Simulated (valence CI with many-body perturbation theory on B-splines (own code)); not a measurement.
Results of a calculation; reference values are marked as such.
## No39+: magnetic and hyperfine properties of the levels

Level of theory: configuration interaction combined with many-body perturbation theory (CI+MBPT): three valence electrons over a frozen Dirac-Fock core [Kr] 4d10 4f14, a basis of 11 s, 11 p, 9 d, 7 f, 5 g, 2 h, 1 i functions for each j, with the one-electron correlation potential Σ1 (screened to all orders), the two-electron term Σ2, the three-electron term Σ3, Breit, model QED; selected single and double excitations, second order for the rest (own B-spline code, finite nucleus).

No measured spectrum was set against this ion. As an estimate, large intervals hold to a few tenths of a per cent, small ones and those within an open d or f shell to about a per cent. The list stops below the first excitations out of the core.

A/g_I is the dipole constant over the nuclear g factor μ/I (μ in nuclear magnetons, uniformly magnetised nucleus), B/Q the quadrupole constant per barn. Both hold the static response of the core; the bare values leave it out. Large factors of s and p1/2 electrons are usually good to 5 to 10 %; those of open d and f shells near neutrality can be off by tens of per cent, and small factors of p3/2, d and f electrons come from cancelling terms and can be off by a factor of two or in sign, in half-filled shells by more. B is blank for J = 1/2, where it vanishes, and for nearly pure S terms. Energies count from the lowest level.

Levels are named by their leading jj configuration (3d3/2^4 stands for four electrons in 3d with j = 3/2), which in mixed levels can hold well under half, so a name can repeat and another be missing. Letters in brackets count levels of one name in rising energy.

```json
{"Level": "(5s^2 5p1/2) J=1/2", "E (cm⁻¹)": "0", "g": "0.660", "A/g_I (MHz)": "1070000", "A/g_I bare": "1030000", "B/Q (MHz/b)": "", "B/Q bare": ""}
{"Level": "(5s 5p1/2^2) J=1/2", "E (cm⁻¹)": "721350", "g": "2.095", "A/g_I (MHz)": "2880000", "A/g_I bare": "2770000", "B/Q (MHz/b)": "", "B/Q bare": ""}
{"Level": "(5s^2 5p3/2) J=3/2", "E (cm⁻¹)": "1166800", "g": "1.330", "A/g_I (MHz)": "52500", "A/g_I bare": "48400", "B/Q (MHz/b)": "125000", "B/Q bare": "119000"}
{"Level": "(5s 5p1/2 5p3/2) J=3/2 [a]", "E (cm⁻¹)": "1804700", "g": "1.638", "A/g_I (MHz)": "580000", "A/g_I bare": "556000", "B/Q (MHz/b)": "102000", "B/Q bare": "97700"}
{"Level": "(5s 5p1/2 5p3/2) J=5/2", "E (cm⁻¹)": "1857400", "g": "1.344", "A/g_I (MHz)": "821000", "A/g_I bare": "789000", "B/Q (MHz/b)": "99000", "B/Q bare": "94400"}
{"Level": "(5s 5p1/2 5p3/2) J=3/2 [b]", "E (cm⁻¹)": "1923200", "g": "1.012", "A/g_I (MHz)": "45200", "A/g_I bare": "41700", "B/Q (MHz/b)": "69700", "B/Q bare": "66600"}
{"Level": "(5s 5p1/2 5p3/2) J=1/2", "E (cm⁻¹)": "1928900", "g": "1.282", "A/g_I (MHz)": "-1200000", "A/g_I bare": "-1160000", "B/Q (MHz/b)": "", "B/Q bare": ""}
```

Run time: the calculation behind this took 74 s of wall time on one thread of Arm Neoverse V2. The host was shared with other jobs, which can slow a run.
